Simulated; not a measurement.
Reactions of `C[SiH2][GeH2][SH]`.

Program: an electronic-structure code. Geometries: PBE0-D4/def2-TZVP. ΔE: electronic, gas phase. CCSD(T)/CBS is the MP2 limit (def2-TZVPP, def2-QZVPP) plus CCSD(T) − MP2 in def2-TZVPP, frozen cores. This one scheme is used for every species. def2 core potentials past Kr. For As, Ge, Sn, Ti outer-core shells are correlated without core-valence functions, which leaves a few kJ/mol of doubt a bond. Scalar relativity is left out up to krypton. Each species was taken in one conformer, which may not be the lowest.

Q: Order these by ΔE at CCSD(T)/CBS, lowest first. (Estimate.)
A. `C[SiH2][GeH2][SH]` + `C[O][SnH]([OH])[Cl]` → `C[O][SnH]([Cl])[O]C` + `[SiH3][GeH2][SH]`
B. `C[SiH2][GeH2][SH]` + `FB(S)Cl` → `CSB(F)Cl` + `[SiH3][GeH2][SH]`
C. `C[SiH2][GeH2][SH]` + `N=C[SiH3]` → `C[SiH2][SiH2]C=N` + `[SH][GeH3]`
D. `C[SiH2][GeH2][SH]` + `PS` → `C[SiH2]SP` + `[SH][GeH3]`
E. `C[SiH2][GeH2][SH]` + `[SH][Ti]([Cl])([Cl])[Cl]` → `C[SiH2][S][Ti]([Cl])([Cl])[Cl]` + `[SH][GeH3]`
F. `C[SiH2][GeH2][SH]` + `O[AsH2]` → `C[SiH2][AsH]O` + `[SH][GeH3]`

A: E (-0.66 eV), D (-0.44 eV), F (-0.05 eV), C (+0.16 eV), B (+0.52 eV), A (+1.05 eV).

Largest T1 diagnostic: 0.026, for `[SH][Ti]([Cl])([Cl])[Cl]`, so its coupled-cluster energy is less sure.

Wall-clock times of runs on species here: PBE0-D4/def2-TZVP vibrational analysis (10 runs), 20 s to 3.7 min each. They ran on 2 to 4 threads of various Arm Neoverse and Intel Xeon processors (where recorded), plus one NVIDIA H100 GPU for one of the runs. Some shared hosts and GPUs; development build.
